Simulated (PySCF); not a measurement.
**Radon: a sound run and one with changed settings**

Sound run: Rn⁺ [Xe] 4f14 5d10 6s2 6p5, Rn²⁺ [Xe] 4f14 5d10 6s2 6p4. All numbers are calculated (PySCF 2.14, scalar relativity through the core potential, in cc-pVDZ-PP with ECP60MDF (4s3p2d, 23 functions)). The sound run starts from symmetry-adapted Hartree-Fock orbitals and uses a fine grid where one is needed.

Changed run: radial step 1.2 in ln r (0.13 in the sound run). This setting is unsound on purpose.

```tsv
species	method	sound run (hartree)	changed run (hartree)	converged
Rn⁺	UHF	-287.13787	-287.13787	yes
Rn⁺	B3LYP	-288.35144	-282.31120	yes
Rn⁺	PBE0	-288.26895	-282.43843	yes
Rn²⁺	UHF	-286.44267	-286.44267	yes
Rn²⁺	B3LYP	-287.61496	-281.74963	yes
Rn²⁺	PBE0	-287.53683	-281.87018	yes
```

Ionisation energy of Rn⁺:

| method | sound run (eV) | changed run (eV) |
| --- | --- | --- |
| UHF | 18.917 | 18.917 |
| B3LYP | 20.041 | 15.281 |
| PBE0 | 19.922 | 15.463 |

A coarse radial grid mis-integrates the density and the exchange-correlation energy, with errors of either sign; Hartree-Fock needs no grid.

For comparison, NIST gives 18.99 ± 0.06 eV between the lowest levels.

Cost: 14 of the runs behind this (PySCF) needed 0.05 to 0.42 s of wall time each (median 0.08 s), on one thread of Arm Neoverse V1. The hosts were shared with other jobs. Work shared with other runs, such as the integrals, isn't counted.
